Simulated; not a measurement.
`CCCO[SiH3]` + `C#CO` → `C#COCC` + `CO[SiH3]`  (substitution at a C–C bond)

Calculated with an electronic-structure code (gas phase, PBE0-D4/def2-TZVP geometries, no zero-point term in ΔE). CCSD(T)/CBS adds triple-zeta CCSD(T) − MP2 to the extrapolated MP2 energy (def2 sets, frozen cores). This one scheme is used for every species. DFT in def2-TZVPP. Each species was taken in one conformer, which may not be the lowest.

| species | PBE0 energy (Eh) |
| --- | --- |
| `CCCO[SiH3]` | -484.81145 |
| `C#CO` | -152.42995 |
| `C#COCC` | -230.97830 |
| `CO[SiH3]` | -406.24839 |

Question: Work out ΔE.

Answer: ΔE = (-230.97830) + (-406.24839) − (-484.81145) − (-152.42995) = 0.01471 Eh = +38.6 kJ/mol. CCSD(T)/CBS gives +40.2 kJ/mol.

Largest T1 diagnostic among the species: 0.013.

From PBE to PBE0 (25 % exact exchange), in def2-TZVPP and without D4, ΔE moves by +3.3 kJ/mol. In def2-TZVPP, CCSD(T) changes the Hartree–Fock value by +7.7 kJ/mol (the triples alone add −0.7 kJ/mol) and MP2 changes it by +9.7 kJ/mol.

Wall times of runs on species here (5 to 15 atoms): PBE0-D4/def2-TZVPP single point (4 runs), 0.45 to 3 s each; PBE0-D4/def2-TZVP vibrational analysis (2 runs), 10 to 80 s each. They ran on 2 to 4 threads of Arm Neoverse V2 or Intel Xeon 6975P-C (where recorded). Some hosts were shared, and the program was a development build.
